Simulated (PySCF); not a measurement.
## Finite-field polarisability of P(2+) (phosphorus, charge +2)

[Ne] 3s2 3p1, 2P determinant. Calculation: PySCF 2.14, in dyall-acv3z; no relativity, point nucleus. Frozen: [Ne]. Energy changes in a uniform field (μhartree):

| axis | F (au) | HF | MP2 | CCSD | CCSD(T) |
| --- | --- | --- | --- | --- | --- |
| x | 0.0045 | -99.587 | -96.401 | -95.308 | -95.204 |
| x | 0.009 | -398.366 | -385.634 | -381.260 | -380.845 |
| y | 0.0047 | -100.511 | -97.836 | -96.169 | -96.113 |
| y | 0.0094 | -402.130 | -391.438 | -384.763 | -384.542 |

By symmetry the remaining axis equals x.

Question: Derive α along x at CCSD(T) from the two fields.

Answer: With ΔE = −αF²/2 − γF⁴/24, α = −(16 ΔE(F) − ΔE(2F))/(6F²) = 9.403 bohr³.

Question: And the mean polarisability at each level?

Answer: The components xx, yy, zz at CCSD(T) are 9.403, 8.701, 9.403, the third axis being equal by symmetry to one of the two computed. Means: HF 9.590, MP2 9.300, CCSD 9.177, CCSD(T) 9.169 bohr³.
